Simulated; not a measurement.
Results of a calculation; reference values are marked as such.
How relativity changes the ionisation of the lawrencium ion Lr+ ([Rn] 5f14 7s2) to Lr2+ ([Rn] 5f14 7s1). Spin-unpolarised spherical Kohn-Sham, PBE, point nucleus unless stated (finite: rms radius 5.9465 fm), a radial shooting solver on a logarithmic mesh with Libxc functionals. A level marked "c x" has the speed of light scaled by that factor.

| level | E(Lr+) (hartree) | E(Lr2+) (hartree) | IE (eV) | HOMO | <r> HOMO (bohr) |
|---|---|---|---|---|---|
| non-rel. | -33562.7651 | -33562.3088 | 12.418 | 7s | 3.770 |
| scalar-rel. | -37549.0725 | -37548.5279 | 14.817 | 7s | 3.174 |
| scalar-rel., finite nucleus | -37491.8372 | -37491.2941 | 14.778 | 7s | 3.182 |
| Dirac | -37785.3277 | -37784.7831 | 14.819 | 7s1/2 | 3.179 |
| Dirac, finite nucleus | -37726.3184 | -37725.7753 | 14.780 | 7s1/2 | 3.186 |
| Dirac, c x 1.25 | -35892.0082 | -35891.5071 | 13.635 | 7s1/2 | 3.436 |
| Dirac, c x 3 | -33905.9316 | -33905.4691 | 12.583 | 7s1/2 | 3.720 |

NIST Atomic Spectra Database: 14.54 eV (theoretical). The relativistic part of the total energy of Lr+ is -4164 hartree (Dirac, finite nucleus), 12 % of the non-relativistic value. Spin polarisation and multiplet splitting of open shells are left out at every level.

Beside tabulated values, note that relativity, absent from the non-relativistic runs, is large for the heavy elements, and spin-unpolarised runs miss the spin-polarisation part of the exchange energy of open shells, and scalar-relativistic runs lack spin-orbit coupling.

Timing: 14 timed runs behind this took 0.11 to 0.19 s of wall time each (median 0.16 s), on one thread (processor not recorded).
